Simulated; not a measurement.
The structure below was handed to an optimiser as a first guess. GaI3, start shape: trigonal planar.

```xyz
4

Ga     0.0000     0.0000     0.0000
I      2.6296     0.0000     0.0000
I     -1.3148     2.2773     0.0000
I     -1.3148    -2.2773     0.0000
```
Charge 0, spin multiplicity 1.

Describe the outcome of relaxing it with PBE0/def2-TZVP with def2 ECPs, restricted as run.

After 4 energy evaluations the energy has fallen by 8.39 kcal/mol and the intended bonds are there, in a shape that is trigonal planar. The end point (D3h): minimum.

Final geometry:
Bond lengths (Å): Ga1–I2 2.471, Ga1–I3 2.471, Ga1–I4 2.471; angles (°): I2–Ga1–I3 120.0, I2–Ga1–I4 120.0, I3–Ga1–I4 120.0.

Bonds are judged by distance (1.2 times the sum of covalent radii, 1.32 for bridging hydrogen, 1.5 where pieces are held stiffly; atoms across a flat four-ring of two O, N, S or halogen bridges, and doubly bridged s-block atoms, are not joined).
